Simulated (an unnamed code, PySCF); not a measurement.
Al(H)(F)2(AsH3) (AlAsF2H4), SMILES [AsH3].[F][AlH][F] (of its parts, which are bonded in the computed structure), neutral, multiplicity 1. Atoms are numbered in the order given.

```xyz
8

Al     0.5875     1.2590     0.1867
H      2.0850     1.4847    -0.2316
F      0.1928     1.1377     1.8104
F     -0.6407     1.7854    -0.8239
As     0.1152    -1.3282    -0.3005
H      0.1949    -1.9073    -1.6970
H     -1.2856    -1.7930     0.0310
H      0.8681    -2.4278     0.4177
```

Geometry optimised at B3LYP-D3(BJ)/def2-SVP. The structure was generated by enumeration; whether it is a known compound was not checked.

Two levels are set side by side: PBE-D3(BJ)/def2-SVP (unnamed code) and B3LYP-D3(BJ)/def2-SVP (unnamed code). Each level has its own optimised geometry; the coordinates shown are those of the second. Frequencies come from the Hessian of PySCF at each geometry. Differences are taken from unrounded values.

```csv
quantity,B3LYP-D3(BJ),PBE-D3(BJ),PBE-D3(BJ) minus B3LYP-D3(BJ)
mean bond length (Å),1.734,1.742,0.008
bond Al1–F3 (Å),1.675,1.688,0.013
bond Al1–F4 (Å),1.675,1.688,0.013
bond Al1–As5 (Å),2.675,2.657,-0.017
bond Al1–H2 (Å),1.571,1.587,0.016
bond As5–H6 (Å),1.514,1.524,0.010
bond As5–H7 (Å),1.513,1.522,0.010
bond As5–H8 (Å),1.514,1.524,0.010
highest harmonic wavenumber (cm⁻¹),2282,2232,-50
mean harmonic wavenumber (cm⁻¹),888,861,-27
zero-point energy (kcal/mol),22.84,22.16,-0.69
```

GGA bonds tend to be longer and softer than those of functionals with exact exchange. Differences between two approximate levels are no errors against the true value.
